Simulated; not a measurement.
# Nudged elastic band run: AlH5OSSi

Input:

```yaml
crystal:
  periodic: [false, false, false]
  atoms:
    - { symbol: Al, position_ang: [-0.453179, 1.531816, -1.340361] }
    - { symbol: O, position_ang: [0.266531, 0.120222, -0.701468] }
    - { symbol: Si, position_ang: [0.571589, -1.13878, 0.316037] }
    - { symbol: S, position_ang: [-0.857239, -1.239157, 1.932813] }
    - { symbol: H, position_ang: [-0.457406, 1.691837, -2.908828] }
    - { symbol: H, position_ang: [-1.033986, 2.600761, -0.334156] }
    - { symbol: H, position_ang: [1.949597, -0.993076, 0.857581] }
    - { symbol: H, position_ang: [0.40777, -2.437643, -0.387901] }
    - { symbol: H, position_ang: [-0.393678, -0.13598, 2.566293] }
basis:
  gaussian: { orbitals: def2-SVP }
hamiltonian:
  xc: b3lyp
  dispersion: d4
neb:
  order_check: false
  images: 7
  f_tol: 0.05
  max_iterations: 60
  final_atoms:
    - { symbol: Al, position_ang: [-0.45584571, 1.77623615, -1.46058823] }
    - { symbol: O, position_ang: [0.21804472, 0.27263711, -1.0434637] }
    - { symbol: Si, position_ang: [0.74365119, -1.29197887, -0.73997801] }
    - { symbol: S, position_ang: [-0.77303076, -1.5179178, 1.69157711] }
    - { symbol: H, position_ang: [0.14007022, 2.56344578, -2.69356023] }
    - { symbol: H, position_ang: [-1.65487368, 2.31164248, -0.5770455] }
    - { symbol: H, position_ang: [1.87003476, -0.95687739, 0.27649997] }
    - { symbol: H, position_ang: [-0.03221945, -2.55040361, 2.15707246] }
    - { symbol: H, position_ang: [-0.05583229, -0.60678386, 2.38949613] }
  initial_path:
    images:
      - { positions_ang: [[-0.453179, 1.531816, -1.340361], [0.266531, 0.120222, -0.701468], [0.571589, -1.13878, 0.316037], [-0.857239, -1.239157, 1.932813], [-0.457406, 1.691837, -2.908828], [-1.033986, 2.600761, -0.334156], [1.949597, -0.993076, 0.857581], [0.40777, -2.437643, -0.387901], [-0.393678, -0.13598, 2.566293]] }
      - { positions_ang: [[-0.44471719, 1.5517266, -1.32114461], [0.25666258, 0.14303507, -0.68242258], [0.62007103, -1.14473947, 0.25880615], [-0.75207837, -1.2963483, 1.90840484], [-0.43297317, 1.73273139, -2.87494257], [-1.04407778, 2.60402255, -0.32674976], [2.00019145, -0.97417284, 0.75895227], [0.3055525, -2.46052018, -0.13210531], [-0.50863204, -0.15573482, 2.41121157]] }
      - { positions_ang: [[-0.43625538, 1.57163721, -1.30192822], [0.24679415, 0.16584814, -0.66337716], [0.66855305, -1.15069894, 0.20157529], [-0.64691773, -1.3535396, 1.88399668], [-0.40854035, 1.77362579, -2.84105714], [-1.05416956, 2.60728409, -0.31934352], [2.05078589, -0.95526968, 0.66032354], [0.20333499, -2.48339736, 0.12369038], [-0.62358608, -0.17548964, 2.25613014]] }
      - { positions_ang: [[-0.42779357, 1.59154781, -1.28271183], [0.23692573, 0.1886612, -0.64433174], [0.71703508, -1.15665841, 0.14434444], [-0.5417571, -1.4107309, 1.85958853], [-0.38410752, 1.81452018, -2.80717171], [-1.06426134, 2.61054564, -0.31193727], [2.10138034, -0.93636652, 0.5616948], [0.10111749, -2.50627453, 0.37948607], [-0.73854011, -0.19524447, 2.10104871]] }
      - { positions_ang: [[-0.41933176, 1.61145841, -1.26349545], [0.22705731, 0.21147427, -0.62528632], [0.7655171, -1.16261788, 0.08711358], [-0.43659647, -1.4679222, 1.83518037], [-0.35967469, 1.85541457, -2.77328628], [-1.07435312, 2.61380718, -0.30453103], [2.15197479, -0.91746336, 0.46306607], [-0.00110001, -2.52915171, 0.63528177], [-0.85349415, -0.21499929, 1.94596728]] }
      - { positions_ang: [[-0.42846024, 1.65265285, -1.31276864], [0.22480416, 0.22676498, -0.72983066], [0.76005062, -1.19495813, -0.11965931], [-0.52070504, -1.4804211, 1.79927955], [-0.23473846, 2.03242237, -2.75335477], [-1.21948326, 2.53826601, -0.37265965], [2.08148978, -0.92731687, 0.41642455], [-0.00887987, -2.53446468, 1.01572944], [-0.65407869, -0.31294543, 2.0568495]] }
      - { positions_ang: [[-0.43758873, 1.69384728, -1.36204184], [0.22255102, 0.24205569, -0.83437501], [0.75458414, -1.22729837, -0.32643221], [-0.60481361, -1.49292, 1.76337874], [-0.10980223, 2.20943018, -2.73342325], [-1.3646134, 2.46272483, -0.44078827], [2.01100478, -0.93717037, 0.36978302], [-0.01665973, -2.53977766, 1.39617712], [-0.45466322, -0.41089157, 2.16773171]] }
      - { positions_ang: [[-0.44671722, 1.73504171, -1.41131504], [0.22029787, 0.2573464, -0.93891935], [0.74911767, -1.25963862, -0.53320511], [-0.68892219, -1.5054189, 1.72747793], [0.015134, 2.38643798, -2.71349174], [-1.50974354, 2.38718366, -0.50891688], [1.94051977, -0.94702388, 0.3231415], [-0.02443959, -2.54509063, 1.77662479], [-0.25524776, -0.50883772, 2.27861392]] }
      - { positions_ang: [[-0.45584571, 1.77623615, -1.46058823], [0.21804472, 0.27263711, -1.0434637], [0.74365119, -1.29197887, -0.73997801], [-0.77303076, -1.5179178, 1.69157711], [0.14007022, 2.56344578, -2.69356023], [-1.65487368, 2.31164248, -0.5770455], [1.87003476, -0.95687739, 0.27649997], [-0.03221945, -2.55040361, 2.15707246], [-0.05583229, -0.60678386, 2.38949613]] }
```

Command:

```bash
$ dft run input.yaml --threads 2 --pin off --max-ram 3072MiB --backend cpu --events-out ev --progress --plain --runs-dir out
```

Output, in part (warnings, iteration lines, the closing report on the highest movable image, with atoms numbered from 0):

```
NEB end point (image 0): max|allowed force component| = 7.706e-3 eV/Å (the criterion of neb.relax_end_points is 1.000e-2)
NEB end point (image 8): max|allowed force component| = 1.730e-2 eV/Å (the criterion of neb.relax_end_points is 1.000e-2)
NEB iter   1: max|band force component| = 7.306e0 eV/Å  barrier→ = 5.4021 eV  barrier← = 3.1986 eV  Δτ_max = 0.1946 Å  (216 SCF iters)
NEB iter   2: max|band force component| = 3.721e0 eV/Å  barrier→ = 4.3990 eV  barrier← = 2.1954 eV  Δτ_max = 0.2000 Å  (195 SCF iters)
NEB iter   3: max|band force component| = 1.928e0 eV/Å  barrier→ = 3.6413 eV  barrier← = 1.4378 eV  Δτ_max = 0.1963 Å  (187 SCF iters)
NEB iter   4: max|band force component| = 1.589e0 eV/Å  barrier→ = 3.2792 eV  barrier← = 1.0756 eV  Δτ_max = 0.1979 Å  (187 SCF iters)
NEB iter   5: max|band force component| = 1.270e0 eV/Å  barrier→ = 2.9933 eV  barrier← = 0.7898 eV  Δτ_max = 0.1977 Å  (182 SCF iters)
NEB iter   6: max|band force component| = 1.084e0 eV/Å  barrier→ = 2.8816 eV  barrier← = 0.6780 eV  Δτ_max = 0.2000 Å  (185 SCF iters)
NEB iter   7: max|band force component| = 9.147e-1 eV/Å  barrier→ = 2.8955 eV  barrier← = 0.6919 eV  Δτ_max = 0.1973 Å  (186 SCF iters)
NEB iter   8: max|band force component| = 1.194e0 eV/Å  barrier→ = 2.8849 eV  barrier← = 0.6814 eV  Δτ_max = 0.2000 Å  (186 SCF iters)
NEB iter   9: max|band force component| = 7.671e-1 eV/Å  barrier→ = 2.7787 eV  barrier← = 0.5751 eV  Δτ_max = 0.2000 Å  (183 SCF iters)
NEB iter  10: max|band force component| = 8.942e-1 eV/Å  barrier→ = 2.6222 eV  barrier← = 0.4187 eV  Δτ_max = 0.1010 Å  (183 SCF iters)
NEB iter  11: max|band force component| = 8.243e-1 eV/Å  barrier→ = 2.5458 eV  barrier← = 0.3422 eV  Δτ_max = 0.1003 Å  (182 SCF iters)
NEB iter  12: max|band force component| = 6.369e-1 eV/Å  barrier→ = 2.6415 eV  barrier← = 0.4379 eV  Δτ_max = 0.0997 Å  (173 SCF iters)
NEB iter  13: max|band force component| = 8.079e-1 eV/Å  barrier→ = 2.6840 eV  barrier← = 0.4804 eV  CI = image 4  Δτ_max = 0.1995 Å  (169 SCF iters)
NEB iter  14: max|band force component| = 4.200e-1 eV/Å  barrier→ = 2.8253 eV  barrier← = 0.6217 eV  CI = image 4  Δτ_max = 0.1933 Å  (181 SCF iters)
NEB iter  15: max|band force component| = 1.183e0 eV/Å  barrier→ = 2.7967 eV  barrier← = 0.5931 eV  CI = image 4  Δτ_max = 0.1018 Å  (172 SCF iters)
NEB iter  16: max|band force component| = 5.962e-1 eV/Å  barrier→ = 2.7761 eV  barrier← = 0.5726 eV  CI = image 4  Δτ_max = 0.1431 Å  (172 SCF iters)
NEB iter  17: max|band force component| = 2.441e-1 eV/Å  barrier→ = 2.7652 eV  barrier← = 0.5616 eV  CI = image 4  Δτ_max = 0.1400 Å  (169 SCF iters)
NEB iter  18: max|band force component| = 2.573e-1 eV/Å  barrier→ = 2.7507 eV  barrier← = 0.5471 eV  CI = image 4  Δτ_max = 0.0716 Å  (170 SCF iters)
NEB iter  19: max|band force component| = 2.700e-1 eV/Å  barrier→ = 2.7493 eV  barrier← = 0.5458 eV  CI = image 4  Δτ_max = 0.0360 Å  (164 SCF iters)
NEB iter  20: max|band force component| = 1.413e-1 eV/Å  barrier→ = 2.7380 eV  barrier← = 0.5345 eV  CI = image 4  Δτ_max = 0.0712 Å  (163 SCF iters)
NEB iter  21: max|band force component| = 1.142e-1 eV/Å  barrier→ = 2.7322 eV  barrier← = 0.5286 eV  CI = image 4  Δτ_max = 0.0711 Å  (162 SCF iters)
NEB iter  22: max|band force component| = 1.200e-1 eV/Å  barrier→ = 2.7287 eV  barrier← = 0.5252 eV  CI = image 4  Δτ_max = 0.0359 Å  (164 SCF iters)
NEB iter  23: max|band force component| = 8.224e-2 eV/Å  barrier→ = 2.7266 eV  barrier← = 0.5231 eV  CI = image 4  Δτ_max = 0.0358 Å  (162 SCF iters)
NEB iter  24: max|band force component| = 8.288e-2 eV/Å  barrier→ = 2.7251 eV  barrier← = 0.5216 eV  CI = image 4  Δτ_max = 0.0179 Å  (163 SCF iters)
NEB iter  25: max|band force component| = 6.651e-2 eV/Å  barrier→ = 2.7245 eV  barrier← = 0.5209 eV  CI = image 4  Δτ_max = 0.0178 Å  (162 SCF iters)
NEB iter  26: max|band force component| = 6.113e-2 eV/Å  barrier→ = 2.7239 eV  barrier← = 0.5204 eV  CI = image 4  Δτ_max = 0.0089 Å  (152 SCF iters)
NEB iter  27: max|band force component| = 2.983e-2 eV/Å  barrier→ = 2.7237 eV  barrier← = 0.5201 eV  CI = image 4  Δτ_max = 0.0178 Å  (154 SCF iters)
NEB iter  28: max|band force component| = 3.493e-2 eV/Å  barrier→ = 2.7232 eV  barrier← = 0.5196 eV  CI = image 4  Δτ_max = 0.0000 Å  (200 SCF iters)
Total energy: -27431.09584242 eV, -1008.0741787443 hartree
Atom 0 at    -0.473655     1.564599    -1.579701 Å, force     0.009948    -0.004931    -0.012422 eV/Å
Atom 1 at     0.356956     0.185828    -0.989724 Å, force    -0.025113     0.008488     0.023447 eV/Å
Atom 2 at     0.776377    -1.121570    -0.079177 Å, force     0.003099    -0.006724    -0.011523 eV/Å
Atom 3 at    -0.797677    -0.857360     2.054928 Å, force     0.001819    -0.000495     0.004641 eV/Å
Atom 4 at     0.076876     2.204250    -2.910932 Å, force     0.004294     0.002055     0.001285 eV/Å
Atom 5 at    -1.730078     2.079567    -0.778718 Å, force    -0.003023    -0.001148    -0.003614 eV/Å
Atom 6 at     2.012045    -0.747307     0.697852 Å, force     0.007161    -0.000157     0.000704 eV/Å
Atom 7 at    -0.384046    -1.894256     0.754664 Å, force     0.001091     0.004099    -0.002548 eV/Å
Atom 8 at     0.163200    -1.413751     2.830818 Å, force     0.000724    -0.001186     0.000030 eV/Å
Dipole moment:     0.185807    -0.015256    -0.116813 e Å
```

The run converged. The band force fell under the threshold earlier too, but the program's further tests of the path sent the band on. A structure lower than the last end lies on the path between it and the top, so the climb from that side starts below the end, which may itself be a saddle point or a shallow side well. Neighbouring images differ by up to 2.3 eV, so the band resolves the path poorly. A vibrational analysis at the climbing image gives one clearly imaginary mode, 872i cm⁻¹: a first-order saddle point. The orbitals stay closed-shell, which can raise the energy where a bond breaks towards radicals; this wasn't checked here.

Final band (atoms are numbered from 1 in the order of the input):

```
image  path coordinate (Å)  energy (kcal/mol)  Si3–H8 (Å)  S4–H8 (Å)
    0                 0.00                0.0        1.49       2.90
    1                 0.98                0.2        1.49       2.90
    2                 1.97                1.6        1.49       3.00
    3                 2.95                9.3        1.47       2.65
    4                 3.94               62.8        1.62       1.71
    5                 4.77               53.6        2.61       1.36
    6                 5.60               50.6        3.33       1.35
    7                 6.43               50.8        3.28       1.35
    8                 7.26               50.8        3.25       1.35
```

Time of the run: 6 min on 2 threads of Intel(R) Xeon(R) Platinum 8375C CPU @ 2.90GHz (Ice Lake), on a shared host, peak memory 0.25 GiB.
